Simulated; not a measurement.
All-electron atom: Ra17+ in [Xe] 4f14 5d1 6s2 (not the ground configuration).

Calculated with a radial shooting solver on a logarithmic mesh with Libxc functionals: scalar-relativistic Kohn-Sham, r2SCAN, spin-unpolarised, spherical densities, finite nucleus; meta-GGA in the generalised Kohn-Sham scheme; Fermi nuclear charge, rms radius 5.7211 fm.

Energy parts (eV):
total: -676567.49
kinetic: 781873.71
electron-nucleus: -1675944.81
Hartree: 229001.85
exchange-correlation: -11498.24

Orbitals (lengths in bohr, moments of r in powers of bohr):
orbital  occ.  eigenvalue (eV)   <1/r>
1s          2        -104606.9   113.5
2s          2        -19556.79   26.74
2p          6        -16540.33   22.83
3s          2        -5132.378   9.904
3p          6        -4281.352   8.788
3d         10        -3489.729   8.185
4s          2        -1529.620   4.303
4p          6        -1249.233   3.833
4d         10        -947.9847   3.465
4f         14        -623.0359   3.122
5s          2        -572.7194   1.980
5p          6        -481.4516   1.762
5d          1        -376.5834   1.538
5f          0        -269.7747   1.279
6s          2        -290.0828   1.077
6p          0        -253.4142  0.9827
7s          0        -166.3147  0.7423

The highest occupied level is 6s at -290.08 eV. Summed over all electrons, <r^2> = 15.27 bohr^2, which gives a Langevin (diamagnetic) susceptibility term of -12.1 x 10^-6 cm^3/mol. The electron density at the nucleus is 4.849e+06 e/bohr^3 (large components only).

Timing: the run behind this needed 0.11 s on one thread (processor not recorded).
